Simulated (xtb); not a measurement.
Intended: F$_{2}$Sr, singlet, geometry from GFN2-xTB (such geometries of metal compounds can be far from the true shape), atoms displaced at random by about 0.06 Å a coordinate, GFN2-xTB (xtb).

Input for xtb:
```
$ xtb mol.xyz --gfn 2 --chrg 0 --uhf 0 --opt --cycles 2 --json

# file mol.xyz
3

Sr    -0.41192160    -0.02833153     0.03221339
F      0.78239166     1.31077948    -0.81615515
F      1.04119746    -0.97568895     1.03102092
```

What the program printed (banner, timings and long lists left out):

```
                  HL-Gap            0.0667711 Eh            1.8169 eV
             Fermi-level           -0.4380233 Eh          -11.9192 eV

     #   Z          covCN         q      C6AA      α(0)
     1  38 Sr       1.201     0.642   853.605   106.421
     2   9 F        0.601    -0.321    12.612     4.189
     3   9 F        0.601    -0.320    12.602     4.187

 Mol. C6AA /au·bohr⁶  :       1191.896013
 Mol. C8AA /au·bohr⁸  :     211422.296172
 Mol. α(0) /au        :        114.796610

Wiberg/Mayer (AO) data.
largest (>0.10) Wiberg bond orders for each atom

 ---------------------------------------------------------------------------
     #   Z sym  total        # sym  WBO       # sym  WBO       # sym  WBO
 ---------------------------------------------------------------------------
     1  38 Sr   2.097 --     3 F    1.049     2 F    1.049
     2   9 F    1.154 --     1 Sr   1.049     3 F    0.106
     3   9 F    1.155 --     1 Sr   1.049     2 F    0.106
 ---------------------------------------------------------------------------

Topologies differ in total number of bonds
Writing topology from bond orders to xtbtopo.mol

molecular dipole:
                 x           y           z       tot (Debye)
 q only:       -1.552      -0.237      -0.082
   full:       -2.628      -0.401      -0.140       6.767
molecular quadrupole (traceless):
                xx          xy          yy          xz          yz          zz
 q only:        1.202       0.065      -1.488      -0.812       3.908       0.285
  q+dip:        2.565       0.271      -2.309      -0.993       4.581      -0.255
   full:        1.763       0.047      -2.392      -1.401       6.637       0.629

optimized geometry written to: xtbopt.xyz

           -------------------------------------------------
          | TOTAL ENERGY              -10.044588403847 Eh   |
          | GRADIENT NORM               0.002632698703 Eh/α |
          | HOMO-LUMO GAP               1.816934819529 eV   |
           -------------------------------------------------

normal termination of xtb
```

Task: Diagnose this run.

Result: --cycles 2 stops the optimiser early. The run doesn't converge: `*** FAILED TO CONVERGE GEOMETRY OPTIMIZATION IN 2 ITERATIONS ***`. Mend: leave the default.
```diff
-$ xtb mol.xyz --gfn 2 --chrg 0 --uhf 0 --opt --cycles 2 --json
+$ xtb mol.xyz --gfn 2 --chrg 0 --uhf 0 --opt --json
```
The mended run converges to -10.04462 Eh.
